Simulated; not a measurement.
A set of 12 reactions (ligand exchange), with CCSD(T)/CBS values in kJ/mol:

```csv
reaction,ΔE
`BN=CSC` + `[SiH3][GaH][SH]` → `B[S][GaH][SiH3]` + `CSC=N`,32.5
`CCNBN` + `[CH3][AlH][OH]` → `[CH3][AlH][O]BN` + `CCN`,-20.3
`[GeH3][C]1=CC1` + HCl → `[Cl][GeH3]` + `C1=CC1`,-57.7
`CC[SiH](F)[AlH2]` + `CCNC` → `CC[N](C)[AlH2]` + `CC[SiH2]F`,-107.9
`[OH][In]([Cl])[O][SiH3]` + `NC(O)(F)F` → `OC(F)(F)N[SiH3]` + `[OH][In]([OH])[Cl]`,52.8
`N[SiH2][SiH](O)F` + `CN[SiH2]Cl` → `CN([SiH2]Cl)[SiH](O)F` + `N[SiH3]`,-92.7
`BC(F)[SiH2][SiH3]` + `C[SiH2]O` → `BO[SiH2]C` + `FC[SiH2][SiH3]`,-124.4
`C[N]([GeH3])BF` + `C=C(N)[SiH3]` → `C=C([SiH3])NBF` + `C[NH][GeH3]`,9.8
`Cl[SiH2]/C=C\[Si](Cl)(Cl)Cl` + HBr → `Cl[Si](Cl)(Cl)Br` + `C=C[SiH2]Cl`,-86.1
`O=C=NP` + `N[SiH2]F` → `F[SiH2]NP` + `N=C=O`,10.6
`OC(F)B([SiH3])Cl` + `BN` → `BN[SiH3]` + `OC(F)BCl`,-51.6
`BC(C)Cl` + `OC(F)Cl` → `BOC(F)Cl` + `CCCl`,-112.3
```

Isolated molecules relaxed with PBE0-D4/def2-TZVP; ΔE leaves out vibrations. CBS: MP2 limit from def2 TZ/QZ plus the TZ coupled-cluster correction, frozen cores. This one scheme is used for every species. Functionals use def2-TZVPP. B3LYP here is the variant with VWN-RPA as its local correlation; programs differ in this. def2 core potentials past Kr. For Br, Ga, Ge, In outer-core shells are correlated without core-valence functions, which leaves a few kJ/mol of doubt a bond. Scalar relativity is left out up to krypton. Each species was taken in one conformer, which may not be the lowest. Close contacts that the SMILES don't draw, and that count in the energies: Cl···B 2.13 Å in `BC(C)Cl`.

Give the mean, mean absolute and largest difference (level minus CCSD(T)/CBS, kJ/mol) for: PBE-D4, r2SCAN-D4, PBE0-D4, B3LYP-D4, ωB97X-V, ωB97M-V, r2SCAN, PBE0, HF/def2-TZVPP, MP2/def2-TZVPP, SCS-MP2/def2-TZVPP, CCSD(T)/def2-TZVPP, SCS-MP2/def2-QZVPP, CCSD/CBS(def2). (An estimate is asked.)

The program gave:
```
             level  mean  mean absolute  largest
            PBE-D4   8.9           11.4     25.8
         r2SCAN-D4   3.3            5.2     13.6
           PBE0-D4   5.5            7.5     16.0
          B3LYP-D4   1.3            4.7     15.1
           ωB97X-V   0.4            2.8     -7.2
           ωB97M-V  -0.4            2.5     -7.2
            r2SCAN   3.1            5.7     13.7
              PBE0   5.0            8.4     20.9
     HF/def2-TZVPP  -9.6           14.5    -30.3
    MP2/def2-TZVPP  -1.6            3.8    -12.6
SCS-MP2/def2-TZVPP  -3.1            4.2     -9.5
CCSD(T)/def2-TZVPP   0.2            1.6      6.2
SCS-MP2/def2-QZVPP  -3.4            4.2    -10.0
    CCSD/CBS(def2)  -1.4            2.1     -5.3
```

The largest T1 diagnostic in the set is 0.018, for `N=C=O` (customary mark 0.02).

CCSD(T)/CBS is a level of theory with its own doubt, and the functionals carry their triple-zeta basis error, so these figures describe this set and don't rank the functionals.

Wall times of runs on species here (2 to 15 atoms): PBE-D4/def2-TZVPP single point (48 runs), 0.25 to 6 s each on 2 to 4 threads, plus one NVIDIA H100 GPU for 2 of the runs; r2SCAN-D4/def2-TZVPP single point (48 runs), 0.5 to 11 s each on 2 to 4 threads, plus one NVIDIA H100 GPU for 2 of the runs; wB97X-V/def2-TZVPP single point (48 runs), 0.6 to 17 s each on 2 to 4 threads, plus one NVIDIA H100 GPU for 2 of the runs; CCSD(T)/def2-QZVPP single point (8 runs), 0.95 to 49 s each on 2 to 4 threads, plus one NVIDIA H100 GPU for 3 of the runs; PBE0-D4/def2-TZVP relaxation (48 runs), 0.65 s to 3.7 min each on 2 to 4 threads, plus one NVIDIA H100 GPU for 4 of the runs; PBE0-D4/def2-TZVP vibrational analysis (34 runs), 1.5 s to 4.5 min each on 2 to 4 threads, plus one NVIDIA H100 GPU for 2 of the runs. They ran on various AMD EPYC, Arm Neoverse and Intel Xeon processors (where recorded). Some hosts and some GPUs were shared, and the program was a development build.
